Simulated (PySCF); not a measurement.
# Static response to an electric field

Compound: Ga(CO)F3, CF3GaO.
Cartesian coordinates in Å at the PBE0-D3(BJ)/def2-SVP level; atoms count from 1:
```
atom  x, y, z in Å
Ga1   -0.049   -0.057   -0.853
C2     0.111    0.066    1.392
O3     0.186    0.110    2.508
F4     1.662   -0.048   -1.182
F5    -0.955    1.415   -1.067
F6    -0.892   -1.582   -0.868
```

Level: PBE0/def2-SVPD (PySCF), static field, nuclei fixed, core orbitals frozen in the response. The polarisability tensor in these axes (au):

```
x   33.90  0.01  0.49
y    0.01 33.94  0.33
z    0.49  0.33 41.47
```

Question: What are the eigenvalues, a third of the trace, and Δα (Δα² = ½Σ(αi − αj)² over the three pairs)?

Answer: Principal values 33.87, 33.93 and 41.51 au; mean 36.44 au = 5.40 Å³ = 6.01 × 10⁻⁴⁰ C²·m²/J; Δα = 7.61 au (21 % of the mean).

Question: What is the dipole moment, and where does it point?

Answer: (0.24, 0.21, 3.42) D, 3.44 D in size, pointing from the negative to the positive side. Measured along this direction, the outermost atoms are F4, F5 and F6 at the negative end and O3 at the positive end.

Question: Traceless (Buckingham) quadrupole moment about the centre of nuclear charge: eigenvalues?

Answer: -6.02, -5.93, 11.96 D·Å. The values depend on the origin, since the dipole doesn't vanish. The electronic extent ⟨r²⟩ about the same centre is 759 bohr², a root-mean-square distance of 1.72 Å for the 72 electrons.

Question: Find the Langevin capture rate constant for H3O+ (19.018 u) meeting this molecule (153.916 u), k = 2.342 × 10⁻⁹ cm³/s × √(α in Å³ / reduced mass in u).

Answer: The reduced mass is 16.93 u, so k = 1.32 × 10⁻⁹ cm³/s. The formula leaves out the permanent dipole, which adds to the capture rate.

Question: Estimate the molar refractivity from the static electronic polarisability.

Answer: Lorentz–Lorenz: R = (4π/3)N_A α = 2.5225 cm³/(mol·Å³) × 5.40 Å³ = 13.6 cm³/mol, in the limit of long wavelengths.

Isolated species at its PBE0-D3(BJ)/def2-SVP geometry, gas phase. The calculation is non-relativistic, for gallium too.

The TDDFT PBE0/def2-SVPD run behind this (6 atoms in its input) took 18 s (wall time) on one thread of Arm Neoverse V2, with a peak memory of 0.7 GiB. The host was shared with other jobs, which can slow a run.
